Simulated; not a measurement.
Species: Po I. Configuration: [Hg] 6p4 (the NIST ground configuration). All-electron calculation, scalar-relativistic Kohn-Sham, r2SCAN, spin-unpolarised, spherical densities, finite nucleus; meta-GGA in the generalised Kohn-Sham scheme; Fermi nuclear charge, rms radius 5.5628 fm. Program: a radial shooting solver on a logarithmic mesh with Libxc functionals.

Unscreened Slater integrals over Kohn-Sham orbitals (eV).

\begin{tabular}{lr}
integral & value \\ \hline
F0(6p,6p) & 8.7885 \\
F2(6p,6p) & 4.6742 \\
F0(6p,6s) & 9.9287 \\
G1(6p,6s) & 5.9219 \\
F0(6p,5d) & 11.031 \\
F2(6p,5d) & 3.2313 \\
G1(6p,5d) & 1.1421 \\
G3(6p,5d) & 0.98027 \\
F0(6p,5p) & 11.281 \\
F2(6p,5p) & 2.4790 \\
G0(6p,5p) & 0.40021 \\
G2(6p,5p) & 0.54059 \\
F0(6s,6s) & 11.827 \\
F0(6s,5d) & 14.139 \\
G2(6s,5d) & 2.7183 \\
F0(6s,5p) & 14.665 \\
G1(6s,5p) & 1.1034 \\
F0(5d,5d) & 20.924 \\
F2(5d,5d) & 10.976 \\
F4(5d,5d) & 7.3614 \\
F0(5d,5p) & 23.188 \\
F2(5d,5p) & 11.837 \\
G1(5d,5p) & 14.527 \\
G3(5d,5p) & 9.0724 \\
F0(5p,5p) & 26.520 \\
F2(5p,5p) & 14.330 \\
\end{tabular}

Derived for the open shells (J is the average intra-shell exchange parameter used in DFT+U). 6p: J = F2/5 = 0.9348 eV.

The calculation behind this needed 0.16 s on one thread (processor not recorded).
